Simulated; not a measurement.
Results of a calculation; reference values are marked as such.
Species: the bohrium ion Bh2+. Configuration: [Rn] 5f14 6d4 7s1 (the NIST ground configuration).

Level of theory: scalar-relativistic Kohn-Sham, PBE, spin-polarised, spherical densities, point nucleus; open shells are filled with parallel spins first (spin-orbit coupling, left out, can overturn this in heavy ions) (a radial shooting solver on a logarithmic mesh with Libxc functionals).

Energy parts (eV):
| part | energy |
|---|---|
| total | -1131130.86 |
| kinetic | 1460026.58 |
| electron-nucleus | -2980559.77 |
| Hartree | 406436.71 |
| exchange-correlation | -17034.38 |

Orbitals (lengths in bohr, moments of r in powers of bohr; <r^-3> diverges for s and p1/2; r(90%) holds 90 % of the orbital's charge):
\begin{tabular}{lrrrrrr}
orbital & occ. & eigenvalue (eV) & <r^4> & r(90%) & <r^2> & <r^-3> \\ \hline
1s up & 1 & -170813.7 & 8.163e-08 & 0.0201 & 0.0001632 & - \\
1s down & 1 & -170813.6 & 8.163e-08 & 0.0201 & 0.0001632 & - \\
2s up & 1 & -34024.16 & 0.00001027 & 0.0704 & 0.002391 & - \\
2s down & 1 & -34024.05 & 0.00001027 & 0.0704 & 0.002391 & - \\
2p up & 3 & -26224.38 & 0.00001161 & 0.0725 & 0.002397 & 93470 \\
2p down & 3 & -26224.28 & 0.00001161 & 0.0725 & 0.002397 & 93470 \\
3s up & 1 & -9004.546 & 0.0003642 & 0.171 & 0.01549 & - \\
3s down & 1 & -9004.507 & 0.0003642 & 0.171 & 0.01549 & - \\
3p up & 3 & -6912.186 & 0.0005121 & 0.187 & 0.01808 & 24120 \\
3p down & 3 & -6912.147 & 0.0005121 & 0.187 & 0.01808 & 24120 \\
3d up & 5 & -5545.641 & 0.0004077 & 0.177 & 0.01533 & 2256 \\
3d down & 5 & -5545.567 & 0.0004077 & 0.177 & 0.01533 & 2256 \\
4s up & 1 & -2512.187 & 0.006890 & 0.355 & 0.06955 & - \\
4s down & 1 & -2512.095 & 0.006890 & 0.355 & 0.06955 & - \\
4p up & 3 & -1835.336 & 0.01077 & 0.397 & 0.08631 & 6853 \\
4p down & 3 & -1835.251 & 0.01077 & 0.397 & 0.08631 & 6852 \\
4d up & 5 & -1314.634 & 0.01312 & 0.419 & 0.09308 & 600.3 \\
4d down & 5 & -1314.533 & 0.01312 & 0.419 & 0.09308 & 600.3 \\
4f up & 7 & -812.6904 & 0.01240 & 0.415 & 0.08549 & 140.3 \\
4f down & 7 & -812.5950 & 0.01240 & 0.415 & 0.08548 & 140.3 \\
5s up & 1 & -630.2798 & 0.1044 & 0.697 & 0.2742 & - \\
5s down & 1 & -630.0619 & 0.1044 & 0.697 & 0.2742 & - \\
5p up & 3 & -409.0027 & 0.1873 & 0.807 & 0.3642 & 1877 \\
5p down & 3 & -408.8148 & 0.1872 & 0.807 & 0.3642 & 1877 \\
5d up & 5 & -224.1511 & 0.3383 & 0.938 & 0.4779 & 142.0 \\
5d down & 5 & -223.9598 & 0.3369 & 0.937 & 0.4773 & 142.0 \\
6s up & 1 & -117.3181 & 2.155 & 1.49 & 1.232 & - \\
6s down & 1 & -116.2796 & 2.090 & 1.47 & 1.216 & - \\
6p up & 3 & -63.0127 & 5.806 & 1.91 & 1.986 & 320.3 \\
6p down & 3 & -60.8884 & 5.530 & 1.88 & 1.939 & 332.7 \\
5f up & 7 & -54.9288 & 1.219 & 1.28 & 0.8190 & 21.43 \\
5f down & 7 & -54.4048 & 1.151 & 1.27 & 0.8025 & 21.67 \\
7s up & 1 & -24.0030 & 73.68 & 3.61 & 7.150 & - \\
6d up & 4 & -22.7580 & 31.68 & 2.93 & 4.407 & 12.60 \\
7s down & 0 & -20.7687 & 78.50 & 3.66 & 7.342 & - \\
6d down & 0 & -19.5295 & 32.37 & 2.94 & 4.408 & 13.13 \\
\end{tabular}

The highest occupied level is 6d up at -22.758 eV. The density falls to 0.001 e/bohr^3 at r = 4.00 bohr.

Timing: the run behind this needed 0.54 s (wall time) on one thread (processor not recorded).
